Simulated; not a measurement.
Task: The neptunium ion Np72+, 21 electrons, occupied as [Ar] 3d3. Method: non-relativistic Kohn-Sham, LB94 model potential, spin-polarised, spherical densities, point nucleus; open shells are filled with parallel spins first (spin-orbit coupling, left out, can overturn this in heavy ions); relativity is left out, which matters for an element this heavy; computed with a radial shooting solver on a logarithmic mesh with Libxc functionals. Some entries of the table are withheld. Estimate them.

orbital  occ.  eigenvalue (hartree)  <r> (bohr)  <r^2> (bohr^2)
1s down     1             -3993.785     0.01625       0.0003525
1s up       1             -3993.754     0.01625       0.0003525
2s up       1             -862.2536     0.06746        0.005321
2s down     1             -862.1372     0.06741        0.005313
2p up       3             -843.1505     0.05686        0.003900
2p down     3             -843.1460     0.05682        0.003895
3s up       1             -346.6084      0.1603         0.02917
3s down     1             -345.7279      0.1605         0.02923
3p up       3             -338.5152      0.1509         0.02624
3p down     3             -337.5627      0.1511         0.02630
3d up       3                   (1)      0.1294         0.01926
3d down     0                   (2)      0.1294         0.01927

Result: 
(1) 3d up eigenvalue (hartree): -325.1929
(2) 3d down eigenvalue (hartree): -324.2729

The calculation behind this took 0.2 s of wall time on one thread (processor not recorded).
